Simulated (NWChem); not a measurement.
Ga$_{2}$H$_{4}$Cl$_{2}$; SMILES of its parts [GaH2][Cl].[GaH2][Cl]

```xyz
8

Ga     0.0000    -1.6924     0.0000
Ga     0.0000     1.6924     0.0000
Cl     1.6971     0.0000     0.0000
H      0.0000    -2.3010     1.4419
H      0.0000    -2.3010    -1.4419
Cl    -1.6971     0.0000     0.0000
H      0.0000     2.3010     1.4419
H      0.0000     2.3010    -1.4419
```
Atoms are numbered in this order, from 1.

All runs: NWChem. Medium grid unless said otherwise, to which SCAN and Minnesota functionals are sensitive. Structure relaxed at the PBE-D3(BJ)/def2-SVP level. Hybrids' shares of exact exchange are those that their runs print; pure functionals count as 0. The functionals differ in more than this share.

```
row              share of exact exchange  highest occupied level (eV)
---------------  -----------------------  ---------------------------
PBE/def2-SVP                        0.00                        -7.09
B97-D/def2-SVP                      0.00                        -7.12
B3LYP/def2-SVP                      0.20                     withheld
MPW1K/def2-SVP                      0.43                        -9.41
M05-2X/def2-SVP                     0.56                        -9.70
```

Fit a straight line of the last column on the one before it, predict the withheld value, and compare with the run.


1. Means of the 4 shown rows: x = 0.247, y = -8.330. Slope Σ(x − x̄)(y − ȳ)/Σ(x − x̄)² = -1.232/0.2535 = -4.859; intercept -7.127.
2. The shown rows scatter about the line by 0.123 (root mean square); the largest residual is -0.19, at MPW1K/def2-SVP.
3. At x = 0.20 (B3LYP/def2-SVP; inside the shown range) the line gives -8.10.
4. The run gives -8.15, -0.05 from the line, 0.4 times the scatter.
